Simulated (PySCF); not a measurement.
## A small calculation by hand: refractive index and permittivity of the vapour

C₄H₇BFN, SMILES CCC1=NCB1F.

Coordinates come from a r2SCAN-D4/def2-SVP optimisation. This is a generated structure with no PubChem entry under its InChIKey; it may be hypothetical. One conformer was computed; it need not be the lowest.

ωB97X/def2-TZVP in PySCF gives a mean static polarisability of 65.5 bohr³ and a dipole moment of 1.47 D. Take an ideal gas at 298.15 K and 1 bar, whether or not the substance is that volatile.

### Question
Work out n − 1 in the optical limit and the static ε − 1.

### Answer

Polarisability volume α' = 65.5 × 0.148185 = 9.71 Å³. Number density N = p/kT = 2.43e-5 Å⁻³.
Dilute limit of Lorentz–Lorenz: n − 1 = 2π N α' = 0.0015.
Orientation term of Debye: μ²/(3kT) = 8.098 Å³ × μ²(D²) = 17.50 Å³.
ε − 1 = 4π N (α' + μ²/3kT) = 0.0083. Orientation of the dipole supplies 64 % of the static response; it can't follow optical fields. Vibrational polarisation and dispersion are left out.
